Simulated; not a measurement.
Reactions of `CC(C)=C(C)C`.

Gas-phase electronic energies from the program, PBE0-D4/def2-TZVP geometries. CCSD(T)/CBS is the MP2 limit (def2-TZVPP, def2-QZVPP) plus CCSD(T) − MP2 in def2-TZVPP, frozen cores. This one scheme is used for every species. Functionals use def2-TZVPP. One conformer a species, not always the lowest.

```
                                                 reaction  B2PLYP (eV)  ωB97M-V (eV)  PBE0-D4 (eV)  MP2/CBS(def2) (eV)
              `CC(C)=C(C)C` + `N=O` → `CN=O` + `CC=C(C)C`        -0.39         -0.30         -0.34               -0.26
`CC(C)=C(C)C` + `OC1(F)C=C1` → `COC1(F)C=C1` + `CC=C(C)C`         0.25          0.32          0.33                0.40
            `CC(C)=C(C)C` + `N#CO` → `COC#N` + `CC=C(C)C`         0.18          0.29          0.29                0.35
  `CC(C)=C(C)C` + `CCCC(N)=O` → `CCCCC(N)=O` + `CC=C(C)C`        -0.16         -0.11         -0.12               -0.11
```

(1) Give the CCSD(T)/CBS values in the same order. (Best estimate.)

Largest T1 diagnostic: 0.015, for `N=O`.

## Answers

(1) The calculation gave: -0.29, 0.33, 0.28, -0.13 eV.

Wall times of runs on species here: PBE0-D4/def2-TZVP vibrational analysis (7 runs), 4.3 s to 3.7 min each. They ran on 2 to 4 threads of various AMD EPYC, Arm Neoverse and Intel Xeon processors, plus one NVIDIA H100 GPU for one of the runs. Shared hosts and GPUs; development build.
